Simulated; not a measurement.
The promethium ion Pm4+, 57 electrons, occupied as [Xe] 4f3.

Calculated with a radial shooting solver on a logarithmic mesh with Libxc functionals: scalar-relativistic Kohn-Sham, RPBE, spin-unpolarised, spherical densities, finite nucleus; Fermi nuclear charge, rms radius 4.962 fm.

Energy parts (eV):
part                      energy
total                 -272587.26
kinetic                290726.36
electron-nucleus      -659863.89
Hartree                102733.63
exchange-correlation    -6183.36

Orbitals (lengths in bohr, moments of r in powers of bohr):
orbital,occ.,eigenvalue (eV),<r^2>,<r^4>
1s,2,-45070.63,0.0007317,1.417e-06
2s,2,-7372.124,0.01156,0.0002296
2p,6,-6588.712,0.009263,0.0001697
3s,2,-1650.303,0.07753,0.009080
3p,6,-1404.310,0.07761,0.009494
3d,10,-1067.206,0.06568,0.007714
4s,2,-370.0039,0.3934,0.2244
4p,6,-288.8976,0.4427,0.2919
4d,10,-174.2095,0.5349,0.4615
4f,3,-50.7944,0.9515,2.042
5s,2,-85.0261,2.099,6.328
5p,6,-63.7220,2.695,10.67

The highest occupied level is 4f at -50.794 eV. Summed over all electrons, <r^2> = 33.37 bohr^2, which gives a Langevin (diamagnetic) susceptibility term of -26.4 x 10^-6 cm^3/mol.

Timing: the run behind this took 0.13 s of wall time on one thread (processor not recorded).
